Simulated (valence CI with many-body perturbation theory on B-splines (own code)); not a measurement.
**E1 transitions of Fr5+**

Level of theory: relativistic CI+MBPT: four valence electrons over a frozen Dirac-Fock core [Xe] 4f14 5d10, a basis of 11 s, 11 p, 10 d, 8 f, 5 g, 2 h functions for each j, with the one-electron correlation potential Σ1 (screened to all orders), the two-electron term Σ2, the three-electron term Σ3, Breit, model QED; selected single and double excitations, second order for the rest, scaled by the run's own slope (own B-spline code, finite nucleus).

With an open or low-lying f shell, different configurations can be misplaced against each other by up to about 5,000 cm⁻¹. No measured spectrum was set against this ion. As an estimate, levels hold to about 250 cm⁻¹ or 0.2 % of their energy and the worst to 1 %, as in measured heavy ions of charge 2 to 7; those with d or f electrons hold less well. The list stops below the first excitations out of the core.

Lines 151 to 200 of 375 in falling wavelength, among levels below 39.876 eV, chosen from the strongest by gf and those to the six lowest levels. Wavelengths and rates use the calculated energies, so an error of 400 cm⁻¹ moves a line at 2040 Å by 0.82 % and its rate by three times that or more. Electric multipoles are in the length gauge, E1 and E2 with the static RPA response of the core. Weak lines are less certain than strong ones. Lines between different terms over intervals too small for the method are left out, as are lines whose strength nearly cancels. The highest levels of a list are the least certain.

Levels are named by their leading jj configuration (3d3/2^4 stands for four electrons in 3d with j = 3/2), which in mixed levels can hold well under half, so a name can repeat and another be missing. Letters in brackets count levels of one name in rising energy.

```
λ vac (Å)                   Upper                       Lower   A (s⁻¹)  S (a.u.)
     2040  (5f7/2 6s^2 6p3/2) J=2      (6s^2 6p1/2 6d5/2) J=2  1.21e+06  2.55e-02
     2024  (5f7/2 6s^2 6p1/2) J=3      (6s 6p1/2^2 6p3/2) J=2  1.23e+07  3.53e-01
     2015  (6s 6p1/2^2 6d3/2) J=1      (6s^2 6p3/2 6d3/2) J=0  2.15e+05  2.60e-03
     2011  (6s^2 6p3/2 6d5/2) J=4      (5f7/2 6s^2 6p1/2) J=4  6.78e+03  2.45e-04
     1982  (5f5/2 6s^2 6p3/2) J=3      (6s^2 6p1/2 6d3/2) J=2  9.15e+04  2.46e-03
     1964  (5f7/2 6s^2 6p3/2) J=3      (6s 6p1/2 6p3/2^2) J=3  5.74e+06  1.50e-01
     1943  (5f5/2 6s 6p1/2^2) J=2      (5f5/2 6s^2 6p3/2) J=1  3.44e+05  6.23e-03
     1941  (5f7/2 6s 6p1/2^2) J=4      (5f5/2 6s^2 6p3/2) J=4  1.61e+05  5.23e-03
     1940  (5f5/2 6s^2 6p3/2) J=2      (6s 6p1/2 6p3/2^2) J=3  9.64e+05  1.74e-02
     1935  (6s 6p1/2^2 6d3/2) J=1      (6s^2 6p3/2 6d3/2) J=1  9.05e+05  9.71e-03
     1934  (6s^2 6p3/2 6d5/2) J=4      (5f7/2 6s^2 6p1/2) J=3  2.16e+03  6.96e-05
     1920  (5f5/2 6s^2 6p1/2) J=2      (6s 6p1/2^2 6p3/2) J=2  1.55e+06  2.71e-02
     1908  (5f7/2 6s^2 6p3/2) J=2      (6s^2 6p1/2 6d3/2) J=1  2.44e+05  4.18e-03
     1896  (6s 6p1/2^2 6d3/2) J=1      (6s^2 6p3/2 6d3/2) J=2  5.71e+05  5.76e-03
     1886  (6s^2 6p3/2 6d3/2) J=2      (5f5/2 6s^2 6p1/2) J=2  1.20e+05  1.98e-03
     1876  (6s^2 6p3/2 6d3/2) J=3      (5f5/2 6s^2 6p1/2) J=2  3.27e+05  7.45e-03
     1871  (6s 6p1/2^2 6d3/2) J=2      (6s^2 6p3/2 6d3/2) J=1  1.22e+05  1.97e-03
     1852  (6s^2 6p3/2 6d3/2) J=3      (5f7/2 6s^2 6p1/2) J=4  1.35e+06  2.96e-02
     1849  (6s^2 6p3/2 6d3/2) J=1      (5f5/2 6s^2 6p1/2) J=2  5.52e+05  5.17e-03
     1845  (6s 6p1/2^2 6d3/2) J=2      (6s^2 6p3/2 6d3/2) J=3  9.94e+05  1.54e-02
     1842  (5f5/2 6s^2 6p3/2) J=3  (6s 6p1/2 6p3/2^2) J=2 [a]  1.53e+06  3.30e-02
     1839  (6s^2 6p1/2 7p3/2) J=1  (6s 6p1/2 6p3/2^2) J=1 [b]  1.09e+08  9.99e-01
     1838  (5f5/2 6s 6p1/2^2) J=2      (5f5/2 6s^2 6p3/2) J=2  6.43e+05  9.85e-03
     1835  (6s^2 6p3/2 6d5/2) J=2      (5f5/2 6s^2 6p1/2) J=3  2.76e+04  4.20e-04
     1834  (6s 6p1/2^2 6d3/2) J=2      (6s^2 6p3/2 6d3/2) J=2  4.50e+05  6.85e-03
     1817  (5f5/2 6s 6p1/2^2) J=2      (5f7/2 6s^2 6p3/2) J=3  3.00e+04  4.44e-04
     1806  (6s^2 6p1/2 7p3/2) J=2  (6s 6p1/2 6p3/2^2) J=1 [b]  4.23e+08  6.15e+00
     1805  (6s^2 6p1/2 7p1/2) J=0  (6s 6p1/2 6p3/2^2) J=1 [a]  2.32e+08  6.74e-01
     1801  (6s^2 6p1/2 7p1/2) J=1      (6s 6p1/2 6p3/2^2) J=0  1.23e+07  1.07e-01
     1796  (6s^2 6p3/2 6d3/2) J=2      (5f7/2 6s^2 6p1/2) J=3  6.98e+04  9.99e-04
     1787  (6s^2 6p3/2 6d3/2) J=3      (5f7/2 6s^2 6p1/2) J=3  3.25e+03  6.39e-05
     1776  (5f5/2 6s 6p1/2^2) J=3      (5f5/2 6s^2 6p3/2) J=2  1.30e+05  2.52e-03
     1766  (6s^2 6p1/2 7p1/2) J=1      (6s^2 6p1/2 6d5/2) J=2  1.01e+07  8.23e-02
     1760  (5f7/2 6s^2 6p3/2) J=3      (6s^2 6p1/2 6d3/2) J=2  4.36e+04  8.22e-04
     1757  (5f5/2 6s 6p1/2^2) J=3      (5f7/2 6s^2 6p3/2) J=3  4.14e+05  7.75e-03
     1756  (6s 6p1/2^2 6p3/2) J=2          (6s^2 6p3/2^2) J=2  1.32e+06  1.76e-02
     1741  (5f5/2 6s^2 6p3/2) J=2      (6s^2 6p1/2 6d3/2) J=2  4.26e+05  5.54e-03
     1737  (6s^2 6p3/2 6d5/2) J=4      (5f5/2 6s^2 6p1/2) J=3  4.44e+01  1.03e-06
     1715  (6s^2 6p1/2 7p3/2) J=1         (6s^2 6p1/2 7s) J=0  6.99e+08  5.22e+00
     1673  (5f5/2 6s^2 6p3/2) J=4      (6s 6p1/2 6p3/2^2) J=3  3.21e+06  6.69e-02
     1672  (6s 6p1/2^2 6d3/2) J=1      (6s^2 6p3/2 6d5/2) J=2  6.02e+03  4.17e-05
     1666  (6s^2 6p1/2 7p1/2) J=1      (6s^2 6p1/2 6d3/2) J=1  1.58e+08  1.08e+00
     1657  (5f7/2 6s 6p1/2^2) J=4      (5f7/2 6s^2 6p3/2) J=3  1.15e+05  2.32e-03
     1656  (5f5/2 6s^2 6p3/2) J=1      (6s^2 6p1/2 6d3/2) J=2  5.41e+05  3.63e-03
     1654  (6s^2 6p1/2 7p3/2) J=1         (6s^2 6p1/2 7s) J=1  2.23e+08  1.49e+00
     1650  (6s 6p1/2^2 6p3/2) J=1          (6s^2 6p3/2^2) J=0  4.58e+05  3.04e-03
     1649  (5f5/2 6s 6p1/2^2) J=3      (5f7/2 6s^2 6p3/2) J=4  1.35e+06  2.10e-02
     1649  (5f7/2 6s^2 6p3/2) J=3  (6s 6p1/2 6p3/2^2) J=2 [a]  1.10e+06  1.71e-02
     1632  (5f5/2 6s^2 6p3/2) J=2  (6s 6p1/2 6p3/2^2) J=2 [a]  2.74e+06  2.94e-02
     1629  (5f5/2 6s 6p1/2^2) J=2      (5f5/2 6s^2 6p3/2) J=3  1.93e+06  2.06e-02
```

Time and hardware: the run behind this took 4.3 min of wall time on one thread of Intel Xeon at 2.3 GHz. The host was shared, so the time is rough.
